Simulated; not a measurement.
Consider the cleavage of the B–B bond: `BB1C=NC1` + acetic acid → `BOC(C)=O` + `B1C=NC1`.

Computed with an electronic-structure code on PBE0-D4/def2-TZVP structures; ΔE is electronic, products minus reactants. CCSD(T)/CBS is the MP2 limit (def2-TZVPP, def2-QZVPP) plus CCSD(T) − MP2 in def2-TZVPP, frozen cores. DFT in def2-TZVPP. HSE06 is defined as in plane-wave codes. Each species was taken in one conformer, which may not be the lowest. Close contacts that the SMILES don't draw, and that count in the energies: N···B 1.93 Å in `BB1C=NC1`; N···B 1.89 Å in `B1C=NC1`.

`BB1C=NC1`:

Z-matrix (Å, degrees):
```
B
C 1 1.518
N 1 1.931 2 42.4
B 1 1.652 2 133.8 3 119.1
C 1 1.595 2 86.0 3 -25.1
H 2 1.086 1 145.1 3 -147.7
H 4 1.199 1 122.1 2 112.8
H 4 1.199 1 121.3 2 -69.9
H 5 1.086 1 115.8 2 -84.3
H 5 1.090 1 122.4 2 133.8
```

`CC(=O)O`:

Z-matrix (Å, degrees):
```
C
C 1 1.495
H 1 1.092 2 109.8
H 1 1.092 2 109.8 3 117.7
H 1 1.087 2 109.6 3 -121.2
O 2 1.200 1 126.0 3 121.1
O 2 1.346 1 111.6 3 -58.9
H 7 0.968 2 106.4 1 180.0
```

`BOC(C)=O`:

Z-matrix (Å, degrees):
```
C
C 1 1.492
H 1 1.092 2 109.3
H 1 1.092 2 109.8 3 -117.1
H 1 1.087 2 110.0 3 121.2
O 2 1.377 1 110.9 3 58.2
O 2 1.191 1 126.5 3 -119.7
B 6 1.364 2 122.4 1 153.2
H 8 1.194 6 115.5 2 173.6
H 8 1.193 6 120.5 2 -8.5
```

`B1C=NC1`:

Z-matrix (Å, degrees):
```
B
N 1 1.890
C 1 1.568 2 50.4
C 1 1.513 2 43.3 3 -145.7
H 1 1.194 2 136.0 3 111.8
H 3 1.090 1 122.1 2 110.0
H 3 1.086 1 118.1 2 -104.7
H 4 1.085 1 146.9 2 -146.7
```

(1) Is it downhill or uphill in electronic energy at CCSD(T)/CBS, and by how much? (An estimate is asked.)

(2) What do these levels give: revPBE-D4, PBE0-D4, BHLYP-D4, ωB97M-V, PBE-QIDH, PBE, r2SCANh, r2SCAN0, HSE06, HF/def2-TZVPP, CCSD/def2-TZVPP, SCS-MP2/def2-QZVPP? (Estimate.)

Largest T1 diagnostic among the species: 0.015.

## Answers

(1) Computed: Downhill: ΔE = -115.8 kJ/mol.

(2) The program gave: revPBE-D4 -100.1, PBE0-D4 -104.6, BHLYP-D4 -119.5, ωB97M-V -116.7, PBE-QIDH -112.4, PBE -101.4, r2SCANh -110.0, r2SCAN0 -111.5, HSE06 -104.8, HF/def2-TZVPP -125.4, CCSD/def2-TZVPP -117.2, SCS-MP2/def2-QZVPP -121.4 kJ/mol.

From BLYP to BHLYP (50 % exact exchange), in def2-TZVPP and without D4, ΔE moves by −7.8 kJ/mol. Leaving LDA and LC-ωPBE aside and taking each functional with its dispersion term where it has one, the values spread over 19.4 kJ/mol, from BHLYP-D4 to revPBE-D4. LDA lies −5.1 kJ/mol from PBE without D4. At CCSD(T), def2-SVP lies −13.5 kJ/mol from the extrapolated value and def2-TZVPP −1.3 kJ/mol.

Wall-clock times of runs on species here (8 to 10 atoms): revPBE-D4/def2-TZVPP single point (4 runs), 0.85 to 3 s each; LC-wPBE/def2-TZVPP single point (3 runs), 1.9 to 3.7 s each; BHLYP-D4/def2-TZVPP single point (4 runs), 1.1 to 4 s each; wB97M-V/def2-TZVPP single point (4 runs), 3.6 to 17 s each; PBE0-D4/def2-TZVP relaxation (4 runs), 16 to 44 s each; PBE0-D4/def2-TZVP vibrational analysis (4 runs), 43 s to 3.2 min each. They ran on 2 to 4 threads of Arm Neoverse V1 or Arm Neoverse V2 (where recorded). Some hosts were shared with other jobs. The program was a development build.
